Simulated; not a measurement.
CH$_{8}$N$_{2}$Si (`C[SiH](N)N`). Charge 0, multiplicity 1.

| atom | x (Å) | y (Å) | z (Å) |
| --- | --- | --- | --- |
| C1 | 1.491 | -0.240 | -0.463 |
| Si2 | -0.352 | -0.254 | -0.159 |
| N3 | -1.232 | 1.147 | -0.606 |
| N4 | -0.545 | -0.439 | 1.537 |
| H5 | 1.976 | 0.574 | 0.083 |
| H6 | 1.701 | -0.108 | -1.527 |
| H7 | 1.954 | -1.181 | -0.150 |
| H8 | -0.952 | -1.323 | -1.015 |
| H9 | -1.045 | 2.045 | -0.192 |
| H10 | -1.641 | 1.229 | -1.521 |
| H11 | 0.112 | -0.982 | 2.072 |
| H12 | -1.466 | -0.469 | 1.942 |

List the harmonic frequencies (cm⁻¹, unscaled) at PBE0-D4/def2-TZVP. (Best estimate.)

The program gave: 152, 204, 219, 248, 291, 320, 366, 424, 657, 683, 707, 792, 820, 847, 891, 924, 965, 1273, 1449, 1449, 1573, 1579, 2158, 3042, 3123, 3132, 3608, 3614, 3705, 3714.

Is this a minimum?

Yes, all 30 modes are real.

Give the ideal-gas thermochemistry at 298.15 K and 1 bar (rigid rotor, harmonic oscillator; point group C1, symmetry number 1).

Zero-point energy 256.8 kJ/mol; H(298) − E = 278.3 kJ/mol; entropy 332.9 J/(mol·K), of which translation 162.9, rotation 106.2, vibration 63.8; G(298) − E = 179.1 kJ/mol.

And at 400, 500, 600, 800 and 1000 K?


```csv
T (K),H − E (kJ/mol),S (J/mol/K),G − E (kJ/mol)
400,291.4,370.5,143.2
500,306.3,403.5,104.5
600,322.7,433.5,62.6
800,359.2,485.8,-29.5
1000,399.5,530.7,-131.2
```

Rotational constants (cm⁻¹)?

0.2137, 0.1823, 0.1147.

Wall times of runs on this molecule (12 atoms): PBE0-D4/def2-TZVP relaxation, 26 s; PBE0-D4/def2-TZVP vibrational analysis, 1.8 min. They ran on 4 threads of Arm Neoverse V2. The hosts were shared, and the program was a development build.
